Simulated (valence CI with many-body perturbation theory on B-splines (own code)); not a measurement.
E1 line list for Rn⁸¹⁺

Calculated by configuration interaction combined with many-body perturbation theory (CI+MBPT): three valence electrons over a frozen Dirac-Fock core [He], radial functions for each j: 11 s, 11 p, 9 d, 7 f, 5 g, 2 h, 1 i, with the one-electron correlation potential Σ1 (screened to all orders), the two-electron term Σ2, the three-electron term Σ3, Breit, model QED; selected single and double excitations, second order for the rest (own B-spline code, finite nucleus).

No measured spectrum was set against this ion. As an estimate, large intervals hold to a few tenths of a per cent, small ones and those within an open d or f shell to about a per cent.

Lines 201 to 250 of 295 in falling wavelength, among levels below 162930 × 10³ cm⁻¹, chosen from the strongest by gf and those to the six lowest levels. Wavelengths and rates use the calculated energies. Electric multipoles are in the length gauge, E1 and E2 with the static RPA response of the core. Weak lines are less certain than strong ones. Lines between different terms over intervals too small for the method are left out, as are lines whose strength nearly cancels. The highest levels of a list are the least certain.

Levels are named by their leading jj configuration (3d3/2^4 stands for four electrons in 3d with j = 3/2), which in mixed levels can hold well under half, so a name can repeat and another be missing. Letters in brackets count levels of one name in rising energy.

```tsv
λ vac (Å)	Upper	Lower	A (s⁻¹)	S (a.u.) with core polarisation	S without
0.8266	(2s^2 3p1/2) J=1/2	(2s 2p1/2^2) J=1/2	5.52e+12	3.07e-06	3.08e-06
0.8198	(2s 2p1/2 3s) J=1/2 [a]	(2s 2p1/2^2) J=1/2	6.00e+13	3.26e-05	3.25e-05
0.8191	(2s 2p3/2 3s) J=3/2 [a]	(2s 2p1/2 2p3/2) J=1/2	9.48e+12	1.03e-05	1.03e-05
0.8180	(2s 2p1/2 3s) J=3/2	(2s 2p1/2^2) J=1/2	1.17e+14	1.27e-04	1.26e-04
0.8160	(2s 2p3/2 3s) J=5/2	(2s 2p1/2 2p3/2) J=5/2	8.53e+13	1.37e-04	1.37e-04
0.8158	(2s 2p1/2 3s) J=1/2 [b]	(2s 2p1/2^2) J=1/2	2.95e+13	1.58e-05	1.58e-05
0.8145	(2s 2p3/2 3s) J=1/2	(2s 2p1/2 2p3/2) J=1/2	2.19e+13	1.17e-05	1.16e-05
0.8141	(2s 2p3/2 3s) J=3/2 [a]	(2s 2p1/2 2p3/2) J=5/2	8.68e+13	9.25e-05	9.22e-05
0.8139	(2s 2p3/2 3s) J=3/2 [b]	(2s 2p1/2 2p3/2) J=1/2	4.73e+13	5.03e-05	5.02e-05
0.8137	(2s 2p3/2 3s) J=5/2	(2s 2p1/2 2p3/2) J=3/2 [a]	7.49e+13	1.20e-04	1.19e-04
0.8135	(2s^2 3s) J=1/2	(2s^2 2p1/2) J=1/2	1.26e+14	6.69e-05	6.67e-05
0.8118	(2s 2p3/2 3s) J=3/2 [a]	(2s 2p1/2 2p3/2) J=3/2 [a]	2.25e+13	2.37e-05	2.37e-05
0.7969	(2p1/2 2p3/2 3p1/2) J=1/2	(2s 2p1/2 2p3/2) J=1/2	1.66e+14	8.30e-05	8.30e-05
0.7966	(2p1/2 2p3/2 3p1/2) J=3/2 [a]	(2s 2p1/2 2p3/2) J=1/2	4.75e+14	4.74e-04	4.74e-04
0.7960	(2p1/2 2p3/2 3p1/2) J=5/2	(2s 2p1/2 2p3/2) J=3/2 [b]	7.10e+14	1.06e-03	1.06e-03
0.7959	(2s 2p1/2 3p1/2) J=1/2 [a]	(2s^2 2p1/2) J=1/2	4.01e+14	2.00e-04	2.00e-04
0.7943	(2s 2p1/2 3p1/2) J=3/2	(2s^2 2p1/2) J=1/2	1.00e+15	9.93e-04	9.92e-04
0.7939	(2s 2p3/2 3p1/2) J=5/2	(2s^2 2p3/2) J=3/2	9.27e+14	1.37e-03	1.37e-03
0.7939	(2s 2p3/2 3p1/2) J=3/2 [a]	(2s^2 2p3/2) J=3/2	3.58e+14	3.54e-04	3.54e-04
0.7931	(2p1/2^2 3p1/2) J=1/2	(2s 2p1/2^2) J=1/2	1.61e+15	7.92e-04	7.92e-04
0.7927	(2p1/2 2p3/2 3p1/2) J=3/2 [b]	(2s 2p1/2 2p3/2) J=1/2	1.71e+14	1.68e-04	1.68e-04
0.7918	(2p1/2 2p3/2 3p1/2) J=3/2 [a]	(2s 2p1/2 2p3/2) J=5/2	3.26e+14	3.19e-04	3.19e-04
0.7912	(2p1/2 2p3/2 3p1/2) J=5/2	(2s 2p1/2 2p3/2) J=5/2	6.98e+14	1.02e-03	1.02e-03
0.7912	(2s 2p1/2 3p1/2) J=1/2 [b]	(2s^2 2p1/2) J=1/2	5.52e+14	2.70e-04	2.70e-04
0.7899	(2p1/2 2p3/2 3p1/2) J=1/2	(2s 2p1/2 2p3/2) J=3/2 [a]	1.20e+15	5.85e-04	5.85e-04
0.7897	(2p1/2 2p3/2 3p1/2) J=3/2 [a]	(2s 2p1/2 2p3/2) J=3/2 [a]	7.23e+14	7.02e-04	7.02e-04
0.7891	(2p1/2 2p3/2 3p1/2) J=5/2	(2s 2p1/2 2p3/2) J=3/2 [a]	1.14e+14	1.66e-04	1.66e-04
0.7884	(2s 2p3/2 3p1/2) J=1/2	(2s^2 2p3/2) J=3/2	9.16e+14	4.43e-04	4.43e-04
0.7883	(2s 2p3/2 3p1/2) J=3/2 [b]	(2s^2 2p3/2) J=3/2	5.80e+14	5.61e-04	5.60e-04
0.7880	(2p1/2 2p3/2 3p1/2) J=3/2 [b]	(2s 2p1/2 2p3/2) J=5/2	8.28e+14	8.00e-04	8.00e-04
0.7859	(2p1/2 2p3/2 3p1/2) J=3/2 [b]	(2s 2p1/2 2p3/2) J=3/2 [a]	7.43e+13	7.12e-05	7.12e-05
0.7812	(2s^2 3p3/2) J=3/2	(2s 2p1/2^2) J=1/2	1.22e+13	1.15e-05	1.15e-05
0.7797	(2p1/2^2 3s) J=1/2	(2s^2 2p1/2) J=1/2	3.18e+12	1.49e-06	1.48e-06
0.7682	(2p1/2 2p3/2 3d3/2) J=3/2 [a]	(2p1/2^2 2p3/2) J=3/2	5.22e+14	4.68e-04	4.68e-04
0.7671	(2s 2p1/2 3d3/2) J=3/2 [a]	(2s 2p1/2^2) J=1/2	4.17e+14	3.72e-04	3.72e-04
0.7670	(2s 2p3/2 3d3/2) J=3/2 [a]	(2s 2p1/2 2p3/2) J=1/2	7.22e+12	6.43e-06	6.44e-06
0.7665	(2p1/2 2p3/2 3d3/2) J=5/2 [b]	(2p1/2^2 2p3/2) J=3/2	3.73e+15	4.97e-03	4.97e-03
0.7663	(2p1/2 2p3/2 3d3/2) J=3/2 [b]	(2p1/2^2 2p3/2) J=3/2	3.34e+15	2.97e-03	2.97e-03
0.7656	(2p1/2 2p3/2 3d3/2) J=1/2 [b]	(2p1/2^2 2p3/2) J=3/2	3.76e+15	1.67e-03	1.67e-03
0.7644	(2s 2p1/2 3d3/2) J=3/2 [b]	(2s 2p1/2^2) J=1/2	3.56e+15	3.14e-03	3.14e-03
0.7642	(2s 2p1/2 3d3/2) J=1/2	(2s 2p1/2^2) J=1/2	3.77e+15	1.66e-03	1.66e-03
0.7629	(2s 2p3/2 3d3/2) J=5/2 [a]	(2s 2p1/2 2p3/2) J=5/2	1.56e+15	2.06e-03	2.06e-03
0.7626	(2s 2p3/2 3d3/2) J=3/2 [a]	(2s 2p1/2 2p3/2) J=5/2	5.76e+14	5.04e-04	5.05e-04
0.7625	(2s 2p3/2 3d3/2) J=7/2	(2s 2p1/2 2p3/2) J=5/2	2.99e+15	5.23e-03	5.23e-03
0.7621	(2s 2p3/2 3d3/2) J=3/2 [b]	(2s 2p1/2 2p3/2) J=3/2 [b]	1.37e+15	1.20e-03	1.20e-03
0.7621	(2s 2p3/2 3d3/2) J=3/2 [b]	(2s 2p1/2 2p3/2) J=1/2	1.64e+15	1.44e-03	1.44e-03
0.7619	(2s 2p3/2 3d3/2) J=5/2 [b]	(2s 2p1/2 2p3/2) J=3/2 [b]	2.91e+15	3.81e-03	3.81e-03
0.7613	(2s 2p3/2 3d3/2) J=1/2 [b]	(2s 2p1/2 2p3/2) J=1/2	2.70e+15	1.17e-03	1.17e-03
0.7609	(2s 2p3/2 3d3/2) J=5/2 [a]	(2s 2p1/2 2p3/2) J=3/2 [a]	1.38e+15	1.80e-03	1.80e-03
0.7608	(2s^2 3d3/2) J=3/2	(2s^2 2p1/2) J=1/2	3.00e+15	2.61e-03	2.61e-03
```

The calculation behind this took 1.9 min on one thread of Arm Neoverse V1. The host was shared with other jobs, which can slow a run.
